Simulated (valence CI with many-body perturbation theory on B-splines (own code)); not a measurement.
## Fl CIX: electric-dipole lines

Calculated by configuration interaction combined with many-body perturbation theory (CI+MBPT): four valence electrons over a frozen Dirac-Fock core [He], radial functions for each j: 11 s, 11 p, 9 d, 7 f, 5 g, 2 h, 1 i, with the one-electron correlation potential Σ1, the two-electron term Σ2, the three-electron term Σ3, Breit, model QED; selected CI, second order for the rest (own B-spline code, finite nucleus).

No measured spectrum was set against this ion. As an estimate, large intervals hold to a few tenths of a per cent, small ones and those within an open d or f shell to about a per cent. Among the levels kept, up to 320 cm⁻¹ of a level comes from second order outside the variational space, and about a tenth of that is noise between levels of different J, which matters for small intervals. The start configuration was taken from a lighter ion of the sequence.

Lines 1 to 50 of 285 in falling wavelength, among levels below 46856 eV, chosen from the strongest by gf and those to the six lowest levels. Wavelengths and rates use the calculated energies. Electric multipoles are in the length gauge, E1 and E2 with the static RPA response of the core. Weak lines are less certain than strong ones. Lines between different terms over intervals too small for the method are left out, as are lines whose strength nearly cancels. The highest levels of a list are the least certain.

Levels are named by their leading jj configuration (3d3/2^4 stands for four electrons in 3d with j = 3/2), which in mixed levels can hold well under half, so a name can repeat and another be missing. Letters in brackets count levels of one name in rising energy.

| λ vac (Å) | Upper | Lower | A (s⁻¹) | log gf | Branch % |
| --- | --- | --- | --- | --- | --- |
| 86.05 | (2s 2p1/2^2 4f7/2) J=3 | (2s 2p1/2 2p3/2 3s) J=2 [c] | 9.66e+09 | -1.12 | 0.0 |
| 80.75 | (2s 2p1/2^2 4f7/2) J=3 | (2s 2p1/2^2 4d5/2) J=2 | 2.06e+10 | -0.85 | 0.0 |
| 78.99 | (2s 2p1/2^2 4f7/2) J=4 | (2s 2p1/2^2 4d5/2) J=3 | 3.63e+10 | -0.52 | 0.0 |
| 78.71 | (2s^2 2p1/2 4f7/2) J=4 | (2s^2 2p1/2 4d5/2) J=3 | 3.66e+10 | -0.51 | 0.0 |
| 78.58 | (2s^2 2p1/2 4f7/2) J=3 | (2s^2 2p1/2 4d5/2) J=2 | 3.42e+10 | -0.65 | 0.0 |
| 38.32 | (2s^2 2p1/2 4f5/2) J=2 | (2s^2 2p1/2 4d3/2) J=1 | 2.62e+11 | -0.54 | 0.0 |
| 37.97 | (2s 2p1/2^2 4f5/2) J=3 | (2s 2p1/2^2 4d3/2) J=2 | 2.99e+11 | -0.34 | 0.0 |
| 37.73 | (2s 2p1/2^2 4f5/2) J=2 | (2s 2p1/2^2 4d3/2) J=1 | 2.75e+11 | -0.53 | 0.0 |
| 37.18 | (2s^2 2p1/2 4f5/2) J=3 | (2s^2 2p1/2 4d3/2) J=2 | 3.21e+11 | -0.33 | 0.0 |
| 34.95 | (2s 2p1/2^2 4d5/2) J=3 | (2s 2p1/2^2 4p3/2) J=2 | 6.49e+11 | -0.08 | 0.0 |
| 34.74 | (2s 2p1/2^2 4d5/2) J=2 | (2s 2p1/2^2 4p3/2) J=1 | 3.74e+11 | -0.47 | 0.0 |
| 34.66 | (2s 2p1/2 2p3/2^2) J=2 [a] | (2s^2 2p3/2^2) J=2 | 2.57e+09 | -2.64 | 0.0 |
| 34.44 | (2s^2 2p1/2 4d5/2) J=3 | (2s^2 2p1/2 4p3/2) J=2 | 6.71e+11 | -0.08 | 0.0 |
| 34.28 | (2s^2 2p1/2 4d5/2) J=2 | (2s^2 2p1/2 4p3/2) J=1 | 5.91e+11 | -0.28 | 0.0 |
| 33.84 | (2s 2p1/2 2p3/2 3s) J=2 [c] | (2s 2p1/2^2 4p3/2) J=1 | 2.38e+11 | -0.69 | 0.0 |
| 31.76 | (2s 2p1/2 2p3/2^2) J=3 | (2s^2 2p3/2^2) J=2 | 1.05e+10 | -1.95 | 0.0 |
| 24.07 | (2s 2p1/2^2 2p3/2) J=2 | (2s^2 2p1/2 2p3/2) J=2 | 2.25e+10 | -2.01 | 14.7 |
| 23.73 | (2s 2p1/2^2 2p3/2) J=2 | (2s^2 2p1/2 2p3/2) J=1 | 2.42e+10 | -1.99 | 15.7 |
| 20.96 | (2s 2p1/2 2p3/2^2) J=2 [b] | (2s^2 2p3/2^2) J=2 | 2.45e+10 | -2.09 | 0.0 |
| 20.79 | (2s 2p1/2 2p3/2^2) J=1 [a] | (2s^2 2p3/2^2) J=2 | 2.97e+10 | -2.24 | 0.0 |
| 20.71 | (2s 2p1/2 2p3/2^2) J=1 [b] | (2s^2 2p3/2^2) J=2 | 7.13e+09 | -2.86 | 0.0 |
| 18.04 | (2s 2p1/2^2 2p3/2) J=1 | (2s^2 2p1/2 2p3/2) J=2 | 9.05e+10 | -1.88 | 0.0 |
| 17.85 | (2s 2p1/2^2 2p3/2) J=1 | (2s^2 2p1/2 2p3/2) J=1 | 1.86e+10 | -2.57 | 0.0 |
| 14.82 | (2s 2p1/2^2 3d5/2) J=3 | (2s 2p1/2^2 3p3/2) J=2 | 1.92e+12 | -0.35 | 0.0 |
| 14.70 | (2s 2p1/2^2 3d5/2) J=2 | (2s 2p1/2^2 3p3/2) J=1 | 1.83e+12 | -0.53 | 0.0 |
| 14.63 | (2s^2 2p1/2 3d5/2) J=2 | (2s^2 2p1/2 3p3/2) J=1 | 1.87e+12 | -0.52 | 0.0 |
| 14.56 | (2s^2 2p1/2 3d5/2) J=3 | (2s^2 2p1/2 3p3/2) J=2 | 2.06e+12 | -0.34 | 0.0 |
| 8.033 | (2s^2 2p1/2 4d3/2) J=1 | (2s^2 2p1/2 4p1/2) J=0 | 2.58e+13 | -0.13 | 0.4 |
| 7.966 | (2s 2p1/2^2 4p3/2) J=1 | (2s 2p1/2^2 4s) J=0 | 2.93e+13 | -0.08 | 2.4 |
| 7.923 | (2s 2p1/2^2 4d3/2) J=1 | (2s 2p1/2^2 4p1/2) J=1 | 1.36e+13 | -0.42 | 1.1 |
| 7.923 | (2s 2p1/2^2 4d3/2) J=2 | (2s 2p1/2^2 4p1/2) J=1 | 4.02e+13 | 0.28 | 3.1 |
| 7.913 | (2s 2p1/2^2 4d3/2) J=1 | (2s 2p1/2^2 4p1/2) J=0 | 2.70e+13 | -0.12 | 2.3 |
| 7.896 | (2s^2 2p1/2 4d3/2) J=2 | (2s^2 2p1/2 4p1/2) J=1 | 4.06e+13 | 0.28 | 3.3 |
| 7.868 | (2s^2 2p1/2 4p3/2) J=1 | (2s^2 2p1/2 4s) J=1 | 1.52e+13 | -0.37 | 6.1 |
| 7.861 | (2s^2 2p1/2 4p3/2) J=2 | (2s^2 2p1/2 4s) J=1 | 4.54e+13 | 0.32 | 17.6 |
| 7.855 | (2s 2p1/2^2 4p3/2) J=2 | (2s 2p1/2^2 4s) J=1 | 4.52e+13 | 0.32 | 18.7 |
| 7.853 | (2s^2 2p1/2 4p3/2) J=1 | (2s^2 2p1/2 4s) J=0 | 3.05e+13 | -0.07 | 12.1 |
| 7.841 | (2s^2 2p1/2 4d3/2) J=1 | (2s^2 2p1/2 4p1/2) J=1 | 1.40e+13 | -0.41 | 0.2 |
| 7.835 | (2s 2p1/2^2 4p3/2) J=1 | (2s 2p1/2^2 4s) J=1 | 1.54e+13 | -0.37 | 1.3 |
| 3.325 | (2s^2 2p1/2 3d3/2) J=1 | (2s^2 2p1/2 3p1/2) J=0 | 8.10e+13 | -0.39 | 0.5 |
| 3.282 | (2s 2p1/2^2 3p3/2) J=1 | (2s 2p1/2^2 3s) J=0 | 1.15e+14 | -0.25 | 7.8 |
| 3.259 | (2s 2p1/2^2 3d3/2) J=1 | (2s 2p1/2^2 3p1/2) J=0 | 9.06e+13 | -0.36 | 5.6 |
| 3.250 | (2s 2p1/2^2 3d3/2) J=2 | (2s 2p1/2^2 3p1/2) J=1 | 1.36e+14 | 0.03 | 7.2 |
| 3.250 | (2s 2p1/2^2 3d3/2) J=1 | (2s 2p1/2^2 3p1/2) J=1 | 4.62e+13 | -0.66 | 2.8 |
| 3.234 | (2s^2 2p1/2 3d3/2) J=2 | (2s^2 2p1/2 3p1/2) J=1 | 1.37e+14 | 0.03 | 8.2 |
| 3.217 | (2s^2 2p1/2 3p3/2) J=2 | (2s^2 2p1/2 3s) J=1 | 1.90e+14 | 0.17 | 81.5 |
| 3.214 | (2s 2p1/2^2 3p3/2) J=2 | (2s 2p1/2^2 3s) J=1 | 1.91e+14 | 0.17 | 82.5 |
| 3.214 | (2s^2 2p1/2 3p3/2) J=1 | (2s^2 2p1/2 3s) J=1 | 6.43e+13 | -0.52 | 29.1 |
| 3.213 | (2s^2 2p1/2 3p3/2) J=1 | (2s^2 2p1/2 3s) J=0 | 1.28e+14 | -0.23 | 57.8 |
| 3.212 | (2s^2 2p1/2 3d3/2) J=1 | (2s^2 2p1/2 3p1/2) J=1 | 4.77e+13 | -0.65 | 0.3 |

Timing: the calculation behind this took 3.3 min of wall time on one thread of Intel Xeon Platinum 8375C (Ice Lake). The host was shared with other jobs, which can slow a run.
